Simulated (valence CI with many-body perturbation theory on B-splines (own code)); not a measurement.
**Sensitivity of CI+MBPT for Cn41+**

Calculated by valence CI with perturbative core correlation (CI+MBPT): three valence electrons over a frozen Dirac-Fock core [Xe] 4f14, radial functions for each j: 6 s, 6 p, 5 d, 5 f, 1 g, with the one-electron correlation potential Σ1 (screened to all orders), the two-electron term Σ2, the three-electron term Σ3, Breit, model QED; selected single and double excitations, second order for the rest, scaled by the run's own slope (own B-spline code, finite nucleus).

No measured spectrum was set against this ion. As an estimate, large intervals hold to a few tenths of a per cent, small ones and those within an open d or f shell to about a per cent. The list stops below the first excitations out of the core. Only levels of the ground parity were solved; by the run's estimate the other parity begins above the list, which can be wrong where configurations are misplaced. The start configuration was taken from a lighter ion of the sequence.

The reference run has the lowest level (5d3/2^3) J=3/2 and an ionisation energy of 1535.92 eV. Its largest variational space holds 2264 state functions.

Levels are named by their leading jj configuration (3d3/2^4 stands for four electrons in 3d with j = 3/2), which in mixed levels can hold well under half, so a name can repeat and another be missing. Letters in brackets count levels of one name in rising energy.

| Level | Reference (cm⁻¹) | Shift (cm⁻¹) |
| --- | --- | --- |
| (5d3/2^2 5d5/2) J=5/2 [a] | 304941 | -58897 |
| (5d3/2^2 5d5/2) J=3/2 | 318467 | -58568 |
| (5d3/2^2 5d5/2) J=1/2 | 333296 | -58717 |
| (5d3/2^2 5d5/2) J=9/2 | 333408 | -58759 |
| (5d3/2^2 5d5/2) J=7/2 | 333979 | -59241 |
| (5d3/2^2 5d5/2) J=5/2 [b] | 395684 | -59844 |
| (5d3/2 5d5/2^2) J=7/2 [a] | 633294 | -117562 |
| (5d3/2 5d5/2^2) J=9/2 | 648076 | -117973 |
| (5d3/2 5d5/2^2) J=3/2 [a] | 657699 | -117798 |
| (5d3/2 5d5/2^2) J=1/2 | 665610 | -117780 |
| (5d3/2 5d5/2^2) J=5/2 [a] | 666225 | -117393 |
| (5d3/2 5d5/2^2) J=11/2 | 673098 | -117835 |

The ionisation energy moves by -3.73 eV.

Question: Which of these changes was made?
A. screening of Σ1 on → off
B. size limit of the variational space 10000 → 3000
C. factor on the speed of light 1 → 1.1

Answer: C. factor on the speed of light 1 → 1.1.

Run times: 4 timed runs behind this took 57 to 59 s of wall time each, on one thread of Intel Xeon Platinum 8259CL (Skylake/Cascade Lake). The hosts were shared with other jobs.
